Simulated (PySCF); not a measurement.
Cu(IH)(OH), C3H5CuN2O (singlet state).
Bonds: Cu1–C2, Cu1–O11, C2–N3, C2–N6, N3–C4, C4–C5, C5–N6. Hydrogens: H7 on N3; H8 on C4; H9 on C5; H10 on N6; H12 on O11.

Method: PBE0-D3(BJ)/def2-SVP geometry optimisation, gas phase in PySCF 2.14.0; density fitting, grid level 1; the optimiser is geomeTRIC in internal coordinates, started from a GFN2-xTB structure with every atom displaced at random (about 0.03 Å).

Step 2: E = -52831.8497 eV
```
atom  x, y, z in Å  |  force x, y, z in eV/Å
Cu1     0.0532   -0.1793   -2.1435   -0.049   0.122  -0.287
C2     -0.0366   -0.0423   -0.2831    0.920   0.307   0.122
N3     -1.0512   -0.3729    0.5260   -0.823  -0.491   0.754
C4     -0.6896   -0.1540    1.8422    0.106   0.292   1.873
C5      0.6130    0.3653    1.9774   -4.578  -2.010  -4.180
N6      0.8963    0.3952    0.6059    2.528   0.816  -0.550
H7     -1.9579   -0.7985    0.1776    1.656   0.843   0.808
H8     -1.4197   -0.3530    2.6098   -0.178  -0.096   0.434
H9      1.2224    0.6813    2.7796    0.692   0.331   0.809
H10     1.8065    0.6964    0.2576   -0.314  -0.070  -0.019
O11    -0.0605   -0.2842   -3.9331   -0.905  -0.334   0.706
H12     0.7397   -0.0367   -4.3654    0.945   0.291  -0.470
```

Step 3: E = -52832.2918 eV
```
atom  x, y, z in Å  |  force x, y, z in eV/Å
Cu1     0.0540   -0.1754   -2.1350   -0.043   0.120  -0.206
C2     -0.0008   -0.0268   -0.2741    0.303   0.047  -0.216
N3     -1.0334   -0.3645    0.5332   -0.233  -0.274   0.033
C4     -0.7206   -0.1651    1.8593    0.668   0.415   0.528
C5      0.5679    0.3436    1.9303   -2.086  -0.844  -1.738
N6      0.9484    0.4147    0.5926    0.208  -0.032   0.241
H7     -1.9158   -0.7796    0.1712    1.050   0.549   0.456
H8     -1.4488   -0.3645    2.6345   -0.003  -0.038   0.255
H9      1.1737    0.6589    2.7529    0.355   0.158   0.476
H10     1.8637    0.7202    0.2725   -0.251  -0.055   0.015
O11    -0.0879   -0.2952   -3.9177   -0.387  -0.174   0.348
H12     0.7149   -0.0490   -4.3686    0.418   0.128  -0.192
```

Step 4: E = -52832.2804 eV
```
atom  x, y, z in Å  |  force x, y, z in eV/Å
Cu1     0.0539   -0.1693   -2.1728   -0.211   0.022   0.098
C2     -0.0412   -0.0556   -0.3124   -0.121  -0.089   1.279
N3     -1.0176   -0.3700    0.5754   -1.010  -0.450  -0.314
C4     -0.7227   -0.1555    1.9092   -0.564  -0.193  -0.617
C5      0.5270    0.3342    1.8862    1.041   0.477   0.537
N6      0.8920    0.3735    0.5608    1.394   0.548  -0.109
H7     -1.8768   -0.7622    0.2527   -0.664  -0.232  -0.142
H8     -1.4217   -0.3439    2.7232    0.084  -0.014  -0.144
H9      1.1778    0.6733    2.7063   -0.230  -0.165  -0.443
H10     1.7961    0.6798    0.2399    0.212   0.125  -0.016
O11    -0.0419   -0.2731   -3.9459    0.423   0.082  -0.318
H12     0.7906   -0.0141   -4.3716   -0.356  -0.111   0.188
```

Step 5: E = -52832.3817 eV
```
atom  x, y, z in Å  |  force x, y, z in eV/Å
Cu1     0.0450   -0.1667   -2.1513   -0.085   0.053   0.030
C2     -0.0137   -0.0420   -0.2888   -0.010  -0.110   0.229
N3     -1.0261   -0.3742    0.5522   -0.010  -0.050  -0.114
C4     -0.7268   -0.1600    1.8808   -0.155   0.002  -0.145
C5      0.5337    0.3361    1.8899    0.321   0.177   0.372
N6      0.9352    0.3924    0.5750    0.092   0.039  -0.036
H7     -1.8885   -0.7670    0.2096   -0.176  -0.028  -0.049
H8     -1.4304   -0.3520    2.6870    0.060  -0.013  -0.023
H9      1.1615    0.6651    2.7209   -0.108  -0.090  -0.177
H10     1.8436    0.7026    0.2617    0.039   0.052  -0.027
O11    -0.0705   -0.2860   -3.9258    0.143   0.001  -0.134
H12     0.7523   -0.0312   -4.3601   -0.110  -0.033   0.073
```

Question: Estimate the geometry and energy of step 6. (The exact step hangs on the optimiser's Hessian estimate; all steps are aligned on step 5, rigid shifts and turns removed.)

Answer: E = -52832.3872 eV, largest force 0.115 eV/Å
```
atom  x, y, z in Å  |  force x, y, z in eV/Å
Cu1     0.0375   -0.1656   -2.1492   -0.038   0.037  -0.001
C2     -0.0118   -0.0435   -0.2847   -0.005   0.049   0.045
N3     -1.0295   -0.3723    0.5488    0.010  -0.080  -0.015
C4     -0.7262   -0.1607    1.8767    0.012   0.046  -0.024
C5      0.5393    0.3343    1.8947   -0.105   0.031  -0.037
N6      0.9363    0.4007    0.5764    0.055  -0.075  -0.010
H7     -1.9000   -0.7556    0.2038    0.012   0.027   0.013
H8     -1.4243   -0.3603    2.6841    0.013  -0.018   0.012
H9      1.1656    0.6505    2.7219    0.032   0.004   0.033
H10     1.8405    0.7221    0.2579   -0.007   0.004  -0.003
O11    -0.0672   -0.2948   -3.9261    0.004  -0.029  -0.019
H12     0.7552   -0.0375   -4.3533    0.017   0.007   0.006
```

The energy changes by -0.0055 eV. The first-order estimate −F·Δx gives -0.0113 eV and the mean of the old and new forces, exact on a quadratic surface, -0.0056 eV. The step makes an angle of 67° with the force vector and moves no atom by more than 0.020 Å.

What follows is the cost of the whole optimisation. Time: 4.1 min; peak memory 0.55 GiB. Hardware: an Intel Xeon at 2.50 GHz with one thread, on a shared host.
